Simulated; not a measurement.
Reaction (substitution at a C–O bond): `CO[Si](O)(O)O` + `[CH3][GaH][NH2]` → `C[NH][GaH][CH3]` + `O[Si](O)(O)O`

Isolated molecules relaxed with PBE0-D4/def2-TZVP; ΔE leaves out vibrations. CBS: MP2 limit from def2 TZ/QZ plus the TZ coupled-cluster correction, frozen cores. This one scheme is used for every species. Functionals use def2-TZVPP. HSE06 is defined as in plane-wave codes. For Ga outer-core shells are correlated without core-valence functions, which leaves a few kJ/mol of doubt a bond. Scalar relativity is left out up to krypton. One conformer a species, not always the lowest.

| level | ΔE (kJ/mol) | difference from CCSD(T)/CBS |
| --- | --- | --- |
| B97M-V | -22.0 | 2.2 |
| r2SCAN0-D4 | -23.2 | 1.0 |
| HSE06-D4 | -25.0 | -0.8 |
| ωB97X-V | -20.4 | 3.8 |
| PBE-QIDH | -26.1 | -1.9 |
| revPBE | -23.5 | 0.7 |
| BLYP | -20.4 | 3.8 |
| CAM-B3LYP | -20.5 | 3.7 |
| LC-ωPBE | -23.4 | 0.8 |
| SCS-MP2/def2-TZVPP | -24.0 | 0.2 |
| CCSD(T)/CBS | -24.2 | 0 |

Largest T1 diagnostic among the species: 0.013.

Leaving LDA and LC-ωPBE aside and taking each functional with its dispersion term where it has one, the values, not all of them listed here, spread over 5.8 kJ/mol, from PBE-QIDH to BHLYP-D4. LDA lies −4.8 kJ/mol from PBE without D4. In def2-TZVPP, CCSD(T) changes the Hartree–Fock value by −9.7 kJ/mol (the triples alone add −1.0 kJ/mol) and MP2 changes it by −12.1 kJ/mol.

CCSD(T)/CBS has its own doubt, a few kJ/mol and more with outer-core shells, so smaller differences from it don't rank the levels.

Wall times of runs on species here (9 to 12 atoms): LC-wPBE/def2-TZVPP single point (3 runs), 2.2 to 4.5 s each; r2SCAN0-D4/def2-TZVPP single point (4 runs), 3.6 to 7 s each; B97M-V/def2-TZVPP single point (4 runs), 6.5 to 11 s each; PBE0-D4/def2-TZVP vibrational analysis (4 runs), 2.1 to 4.1 min each. They ran on 2 to 4 threads of AMD EPYC 7B13 or Arm Neoverse V2 (where recorded). Some hosts were shared, and the program was a development build.
